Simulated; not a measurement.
Consider the redistribution: `C=N[SiH](C)[SiH3]` + `COCS[SiH3]` → `CO[SiH](C)[SiH3]` + `C=NCS[SiH3]`.

Isolated molecules relaxed with PBE0-D4/def2-TZVP; ΔE leaves out vibrations. CCSD(T)/CBS is the MP2 limit (def2-TZVPP, def2-QZVPP) plus CCSD(T) − MP2 in def2-TZVPP, frozen cores. Each species was taken in one conformer, which may not be the lowest.

| species | MP2/def2-QZVPP energy (Eh) |
| --- | --- |
| `C=N[SiH](C)[SiH3]` | -714.23119 |
| `COCS[SiH3]` | -842.79041 |
| `CO[SiH](C)[SiH3]` | -735.33962 |
| `C=NCS[SiH3]` | -821.70860 |

Work out ΔE.

ΔE = (-735.33962) + (-821.70860) − (-714.23119) − (-842.79041) = -0.02662 Eh = -69.9 kJ/mol. CCSD(T)/CBS gives -67.2 kJ/mol.

Largest T1 diagnostic among the species: 0.013.

From PBE to PBE0 (25 % exact exchange), in def2-TZVPP and without D4, ΔE moves by −4.0 kJ/mol.

Wall time of a run on species here: PBE0-D4/def2-TZVP vibrational analysis, 3.5 min. It ran on 4 threads (processor not recorded). Development build of the program.
